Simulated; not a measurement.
Program: an electronic-structure code. Geometries: PBE0-D4/def2-TZVP. ΔE: electronic, gas phase. CCSD(T)/CBS adds triple-zeta CCSD(T) − MP2 to the extrapolated MP2 energy (def2 sets, frozen cores). Functionals use def2-TZVPP. For Ti outer-core shells are correlated without core-valence functions, which leaves a few kJ/mol of doubt a bond. Scalar relativity is left out up to krypton. One conformer a species, not always the lowest.

Reaction (formal exchange of groups at the Si–O bond): `C[O][Ti]([O]C)([O]C)[O][Si](O)(O)O` + CH₃NH₂ → `N[Si](O)(O)O` + `C[O][Ti]([O]C)([O]C)[O]C`

```csv
level,ΔE (kcal/mol)
PBE,16.9
HF/CBS(def2),21.3
```

(1) What does CCSD(T)/CBS give? (An estimate is asked.)

Largest T1 diagnostic among the species: 0.021, so the coupled-cluster value is less sure than usual.

## Answers

(1) Computed: +20.5 kcal/mol. The listed levels differ from it by -3.6, 0.8 kcal/mol.

The D4 term adds +1.7 kcal/mol with B3LYP and +1.2 kcal/mol with PBE0; it sums over pairs of atoms, weighted by their polarisabilities, and B3LYP, whose exchange is more repulsive, gets the larger term. From PBE to PBE0 (25 % exact exchange), in def2-TZVPP and without D4, ΔE moves by +1.3 kcal/mol.

B3LYP here is the variant with VWN-RPA as its local correlation; programs differ in this.

CCSD(T)/CBS has its own doubt, a few kJ/mol and more with outer-core shells, so smaller differences from it don't rank the levels.

Wall-clock times of runs on species here (7 to 24 atoms): PBE0-D4/def2-TZVPP single point (4 runs), 0.95 to 5.5 s each on 2 to 11 threads, plus one NVIDIA H100 GPU for 2 of the runs; CCSD(T)/def2-TZVPP single point (4 runs), 7 s to 2.1 min each on 2 to 11 threads, plus one NVIDIA H100 GPU for 2 of the runs. They ran on AMD EPYC 7R13 or AMD EPYC 9R45 (where recorded). Some hosts and some GPUs were shared with other jobs. The program was a development build.
